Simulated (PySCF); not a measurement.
Isomers of C2H6BN. All species are isolated molecules in the gas phase. One relaxed conformer stands for each flexible species; it need not be the lowest. Strings in code marks are SMILES. All members: neutral, multiplicity 1. Level: PBE-D3(BJ)/def2-TZVP // B3LYP-D3(BJ)/def2-TZVP (PySCF). Delta-SCF ions had no search for a lower state.  The removal energy is E(N − 1 electrons) − E(N electrons) at the parent's geometry; ε(HOMO) is measured against the vacuum level.

```json
[
 {"species": "`C=BNC` (C–B–N–C torsion 5°)", "−ε(HOMO) (eV)": "4.80", "vertical ionisation energy (Delta-SCF) (eV)": "8.16"},
 {"species": "`N[C@@H]1BC1` (H–N–C–C torsion 155°)", "−ε(HOMO) (eV)": "5.29", "vertical ionisation energy (Delta-SCF) (eV)": "8.60"},
 {"species": "`B/C=N\\C` (H–B–C–N torsion 32°)", "−ε(HOMO) (eV)": "5.60", "vertical ionisation energy (Delta-SCF) (eV)": "9.10"},
 {"species": "`B/C=N/C` (H–B–C–N torsion 90°)", "−ε(HOMO) (eV)": "5.71", "vertical ionisation energy (Delta-SCF) (eV)": "9.20"},
 {"species": "`[H]/N=C(\\B)C` (H–B–C–N torsion 87°)", "−ε(HOMO) (eV)": "6.04", "vertical ionisation energy (Delta-SCF) (eV)": "9.43"},
 {"species": "`[H]/N=C\\CB` (H–B–C–C torsion -27°, B–C–C–N torsion -123°)", "−ε(HOMO) (eV)": "6.07", "vertical ionisation energy (Delta-SCF) (eV)": "withheld"},
 {"species": "`C=NBC` (C–N–B–C torsion 4°)", "−ε(HOMO) (eV)": "6.29", "vertical ionisation energy (Delta-SCF) (eV)": "9.65"}
]
```

Q: Fit vertical ionisation energy (Delta-SCF) = a + b·x to the 6 complete rows by least squares, with x = −ε(HOMO) in eV. Give a, b and the rms residual, and predict the withheld value.

A: Means of the 6 rows: x̄ = 5.6217, ȳ = 9.0233 eV. Σ(x − x̄)² = 1.4151 and Σ(x − x̄)(y − ȳ) = 1.4527, so b = 1.027 and a = ȳ − b·x̄ = 3.250 eV. The rms residual is 0.069 eV. At x = 6.07 the line gives 9.48 eV. The run for `[H]/N=C\CB` (H–B–C–C torsion -27°, B–C–C–N torsion -123°) gave 9.62 eV, so the line is off by 0.14 eV, more than twice the rms residual.

Codes: PySCF.
